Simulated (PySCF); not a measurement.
Isomers of C6H8N2S, one GFN2-xTB conformer each. Single-point energies are computed at PBE0/pcSseg-1 (PySCF, gas phase, no added dispersion term), electronic only.

**Question.** Rank them by PBE0/pcSseg-1 energy, lowest first (kcal/mol).
A. `[CH3:1][c:2]1[s:3][n:4][n:5][c:6]1[CH:7]1[CH2:8][CH2:9]1` with N5–C6–C7–C8 36°
B. `[CH2:1]=[CH:2][c:3]1[cH:4][c:5]([S:6][CH3:7])[n:8][nH:9]1` with C1–C2–C3–C4 0°, C4–C5–S6–C7 180°
C. `[CH3:1][S:2][c:3]1[cH:4][n:5][n:6][cH:7][c:8]1[CH3:9]` with C1–S2–C3–C4 -2°
D. `[H]/[N:4]=[CH:3]/[C:2](=[CH2:1])[C@H:5]1[CH2:6][C:7](=[S:8])[NH:9]1` with C1–C2–C3–N4 -177°, C1–C2–C5–C6 -70°
E. `[CH3:1][c:2]1[n:3][n:4][s:5][c:6]1[CH:7]1[CH2:8][CH2:9]1` with S5–C6–C7–C8 35°
F. `[CH3:1][S:2][c:3]1[cH:4][n:5][n:6][c:7]([CH3:8])[cH:9]1` with C1–S2–C3–C4 1°
G. `[cH:1]1[n:2][c:3]([CH:4]2[CH2:5][CH2:6][CH2:7]2)[n:8][s:9]1` with N2–C3–C4–C5 -51°, C3–C4–C5–C6 132°, C4–C5–C6–C7 -13°, C5–C6–C7–C4 13°, C3–C4–C7–C6 -132°
H. `[CH3:1][c:2]1[n:3][n:4][c:5]([CH:6]2[CH2:7][CH2:8]2)[s:9]1` with N4–C5–C6–C7 -146°
I. `[CH3:1][c:2]1[n:3][s:4][n:5][c:6]1[CH:7]1[CH2:8][CH2:9]1` with N5–C6–C7–C8 34°
J. `[CH2:1]=[CH:2][c:3]1[n:4][n:5][s:6][c:7]1[CH2:8][CH3:9]` with C1–C2–C3–N4 -1°, S6–C7–C8–C9 -93°

**Answer.** G (0.0), I (2.0), F (4.4), B (4.8), C (5.0), H (10.1), J (16.7), D (17.7), A (19.0), E (19.9).

As drawn, the lowest has a four-membered ring, which the highest lacks; the highest has a three-membered ring and an N–N linkage, which the lowest lacks. Neighbours under 2.5 kcal/mol apart (c1nc(C2CCC2)ns1 and Cc1nsnc1C1CC1; Cc1nsnc1C1CC1 and CSc1cnnc(C)c1; CSc1cnnc(C)c1 and C=Cc1cc(SC)n[nH]1; C=Cc1cc(SC)n[nH]1 and CSc1cnncc1C; others) can change places with a better method, another conformer or zero-point energy. GFN2-xTB itself gives, in the same order: 0.0, 4.8, 18.0, 22.7, 17.8, 12.7, 26.1, 45.9, 20.9, 19.9. Both levels put the same isomer lowest; measured from each level's own lowest isomer, the values differ by up to 28.2 kcal/mol ([H]/N=C/C(=C)[C@H]1CC(=S)N1: 45.9 against 17.7).

**Question.** Which frontier levels, dipoles and rotational constants go with these structures?

**Answer.** 
| SMILES | HOMO (eV, PBE0/pcSseg-1) | LUMO (eV) | dipole (D) | A, B, C (MHz) |
| --- | --- | --- | --- | --- |
| c1nc(C2CCC2)ns1 | -7.66 | -1.22 | 1.16 | 4488, 815.5, 773.7 |
| Cc1nsnc1C1CC1 | -7.09 | -1.19 | 2.49 | 2369, 1157, 831.7 |
| CSc1cnnc(C)c1 | -6.50 | -1.29 | 3.68 | 3338, 871.2, 697.0 |
| C=Cc1cc(SC)n[nH]1 | -6.00 | -1.01 | 2.44 | 4465, 728.0, 628.4 |
| CSc1cnncc1C | -6.48 | -1.17 | 4.42 | 2358, 1179, 794.1 |
| Cc1nnc(C2CC2)s1 | -7.33 | -0.93 | 3.29 | 3778, 944.1, 806.7 |
| C=Cc1nnsc1CC | -6.94 | -1.43 | 4.09 | 1740, 1402, 826.7 |
| [H]/N=C/C(=C)[C@H]1CC(=S)N1 | -6.04 | -1.70 | 5.69 | 3945, 698.9, 645.8 |
| Cc1snnc1C1CC1 | -7.05 | -1.23 | 4.09 | 2743, 1070, 823.2 |
| Cc1nnsc1C1CC1 | -7.17 | -1.32 | 4.67 | 2274, 1272, 875.8 |

Run times: 10 timed runs behind this (PBE0/pcSseg-1 NMR shielding; inputs of 17 atoms) needed 29 s to 3 min of wall time each (median 81 s), on one thread of various Arm Neoverse and Intel Xeon processors (where recorded). Some hosts were shared with other jobs.
